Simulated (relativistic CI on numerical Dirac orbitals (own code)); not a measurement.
# Md LXXII: q coefficients and field-shift factors

Method of calculation: Dirac-Coulomb-Breit CI, KLI orbitals optimised for each configuration, derivatives by finite differences, unscaled Slater integrals, QED left out (own radial code, finite nucleus).

Configuration list (outside the closed core [Ar] 3d10): 4s2, 4s 4p, 4p2, 4s 4d, 4s 4f, 4d2, 4p 4d, 4f2. Levels of other configurations are missing.

With x = (α/α₀)² − 1 an excitation energy changes as ω = ω₀ + qx; K = 2q/ω₀ is the relative enhancement. Terms are leading LS components, so labels can repeat. The field-shift factor is F = δν/δ⟨r²⟩ for the transition from the lowest level.

Lowest level 4s2 1S_0.

```tsv
Level	ω₀ (cm⁻¹)	q (cm⁻¹)	F (GHz/fm²)
4s 4p 3P°_0	1293565	416900	-31300
4s 4p 3P°_1	1399583	443300	-31400
4p2 3P_0	2927339	901500	-62900
4s 4p 3P°_2	5613560	6.972e+06	-37300
4s 4p 1P°_1	5827704	6.957e+06	-37200
4p2 3P_1	7156119	7.418e+06	-68900
4p2 1D_2	7170210	7.401e+06	-67300
4s 4d 3D_1	7706563	7.14e+06	-37100
4s 4d 3D_2	7780358	7.169e+06	-38300
4s 4d 3D_3	8545991	8.035e+06	-37000
4s 4d 1D_2	8656616	8.042e+06	-37500
4p 4d 3F°_2	9063700	7.581e+06	-68700
4p 4d 3D°_1	9297824	7.601e+06	-68700
```

At this charge energies of transitions that change n are usually good to better than 1 %, and those within a shell (Δn = 0) to a few per cent.

(1) Which transition from the lowest level has the largest |K|?

Results:

(1) 4s 4p 3P°_2 at 5613560 cm⁻¹, K = 2.48.
